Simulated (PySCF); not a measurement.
hexamethyldisiloxane (C6H18OSi2), SMILES C[Si](C)(C)O[Si](C)(C)C. Heavy atoms are numbered as in [CH3:1][Si:2]([CH3:3])([CH3:4])[O:5][Si:6]([CH3:7])([CH3:8])[CH3:9]. Hydrogens are named by the atom that carries them.

Geometry optimised at B3LYP-D3(BJ)/def2-SVP. Other conformers were not sampled.

All values below come from PBE/def2-SVP run with PySCF.

Atomic charges (e), one atom of each kind:

```
atom          Löwdin  Mulliken
--------  ----------  --------
C1 (CH3)  (withheld)     -0.24
Si2       (withheld)      0.55
O5        (withheld)     -0.50
H on C1   (withheld)      0.05
```

Problem. Complete the blanks. (The exact figures need the calculation; the answer reports its results.)

Solution. 
- C1 (CH3), Löwdin: -0.26
- Si2, Löwdin: 0.61
- O5, Löwdin: -0.31
- H on C1, Löwdin: 0.04

Computed Mayer and Wiberg (Löwdin basis) orders of the bonds:
```
bond    Mayer  Wiberg
------  -----  ------
C1–Si2   1.00    1.00
Si2–C3   1.01    0.99
Si2–C4   1.00    0.99
Si2–O5   1.07    1.22
O5–Si6   1.07    1.22
Si6–C7   1.00    1.00
Si6–C8   1.01    0.99
Si6–C9   1.00    0.99
```
